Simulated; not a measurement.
```yaml
crystal:
  periodic: [false, false, false]
  atoms:
    - {symbol: Ge, position_ang: [-0.000174, 0.000216, -0.028667]}
    - {symbol: I, position_ang: [0.008694, -0.013258, 1.703798]}
    - {symbol: Cl, position_ang: [1.396302, 0.007577, -0.563813]}
    - {symbol: Cl, position_ang: [-0.604411, 1.214389, -0.466124]}
    - {symbol: Cl, position_ang: [-0.699646, -1.208959, -0.562722]}
basis:
  gaussian: {orbitals: def2-mTZVPP}
hamiltonian: {xc: {name: revPBE}, dispersion: d3bjatm}
scf: {lower_state_search: off}
output: {forces: true}
```

```sh
$ dft run in.yaml --threads 2 --pin off --events-out ev --progress --plain --max-ram 32768MiB --backend cpu
```

Output, abridged:

```
Functional definition: revPBE
1442 factors; their error is unknown
mean field evaluation 1: about -102119.7769 eV, gradient 4.6e1 eV
mean field evaluation 2: about -102115.6167 eV, gradient 6.1e1 eV
mean field evaluation 4: about -102123.6166 eV, gradient 1.2e0 eV
mean field evaluation 8: about -102123.6256 eV, gradient 6.0e-2 eV
mean field evaluation 16: about -102123.6046 eV, gradient 1.5e-4 eV
mean field -102123.60457330 eV, -3752.9732462033 hartree, gradient 1.6e-6 eV, S^2 0.000000; 0 other end points of the search recorded, 0 dependent functions left out
reference -102123.60461316 eV, -3752.9732476682 hartree; 54, 54 occupied and 99, 99 virtual orbitals, 1442 factors
Total energy: -102124.31292940 eV, -3752.9992778099 hartree
Atom 0 at    -0.000174     0.000216    -0.028667 Å, force     5.647597   -18.337133    15.508835 eV/Å
Atom 1 at     0.008694    -0.013258     1.703798 Å, force     0.495891    -1.123458    57.234074 eV/Å
Atom 2 at     1.396302     0.007577    -0.563813 Å, force    61.174304    -0.470789   -23.069350 eV/Å
Atom 3 at    -0.604411     1.214389    -0.466124 Å, force   -36.977602    71.841940   -26.625196 eV/Å
Atom 4 at    -0.699646    -1.208959    -0.562722 Å, force   -30.340191   -51.910559   -23.048363 eV/Å
Dipole moment:    -0.028560     0.023668    -0.203808 e Å
Checks for a lower state left out: stability, starts, cluster_reference, orbital_swaps, neighbouring_geometries, increment
```

**Question.** What is wrong with this run?

**Answer.** The geometry is squeezed to about two thirds of its size. The run converged. The result belongs to that input, not to the species as meant.

Run time: the run behind this (5 atoms in its input) took 2.5 s of wall time on 2 threads of AMD EPYC 7R13. The host was shared, so the time is rough. The program was a development build.
